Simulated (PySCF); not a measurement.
State search for AtO⁺

Unrestricted PBE0; At def2-SVP with ECP60, O def2-SVP; scalar-relativistic core potentials (PySCF 2.14). Outer shells of the fragments: At+ 5d10 6s2 6p4; O 2s2 2p4.

Followed along the bond (rough minima from three points):

```
2Ms+1    unpaired  ⟨S²⟩ at the start  R at minimum (Å)  Te (eV)
    3        π ↑↑               2.02              1.95     0.00
    1        π ↑↓               1.02              1.95     0.34
    1        none               0.81              2.02     1.03
    3        π ↑↑               2.01              2.15     1.64
    5  σ ↑, π ↑↑↑               6.01  none in the scan   ≤ 2.12
```

Solutions found at the starting distance of 2.125 Å, counted from the lowest of them; the search is not exhaustive and high or unbound solutions are not listed, so other states can lie among these:

```
2Ms+1    unpaired   term  E (eV)  ⟨S²⟩  ⟨Lz²⟩  μ (D)
    3        π ↑↑    ³Σ⁻    0.00  2.02   0.00  -1.40
    1        π ↑↓  mixed    0.31  1.02   2.01  -1.66
    1        none  mixed    0.75  0.81   2.00  -1.70
    3        π ↑↑  mixed    1.28  2.01   2.01  -1.52
    3    σ ↑, π ↑  mixed    2.27  2.77   1.19   0.01
    5  σ ↑, π ↑↑↑     ⁵Π    2.31  6.01   1.00  -0.13
```

A term symbol is given only where ⟨S²⟩ and ⟨Lz²⟩ are close to those of a pure state; real π, δ and φ orbitals otherwise mix terms. A positive dipole points towards O; it is taken about the centre of mass and depends on that origin.

These are scalar-relativistic numbers at best; spin–orbit coupling would shift them, the dissociation energy most.

Timing: the PySCF run behind this (2 atoms in its input) took 8.1 s of wall time on one thread (processor not recorded).
